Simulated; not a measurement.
Relaxations of different proposals for one formula. SeH2. Multiplicity 1 throughout.

Calculation: frozen-core CCSD(T)/def2-TZVP, restricted.

|  | start | first stationary point | final structure | point group | ΔE (kcal/mol) |
|---|---|---|---|---|---|
| A | bent 90 | minimum | same bonds, bent, 91° | C2v | 0.0 |
| B | linear | saddle of order 2 (D∞h; linear; against the end: sorted bond angles differing by up to 89°) | same bonds, bent, 91° | C2v | 0.0 |
| C | bent 150 | minimum | same bonds, bent, 91° | C2v | 0.0 |
| D | bent 120 | minimum | same bonds, bent, 91° | C2v | 0.0 |

A symmetric start tends to keep its symmetry and may stop on a saddle point; such points were followed down their imaginary modes. ΔE is the electronic energy of the final structure above the lowest one found. Bonds are judged by distance (1.2 times the sum of covalent radii, 1.32 for bridging hydrogen, 1.5 where pieces are held stiffly; atoms across a flat four-ring of two O, N, S or halogen bridges, and doubly bridged s-block atoms, are not joined). A few starts can't show that the lowest structure is among them.
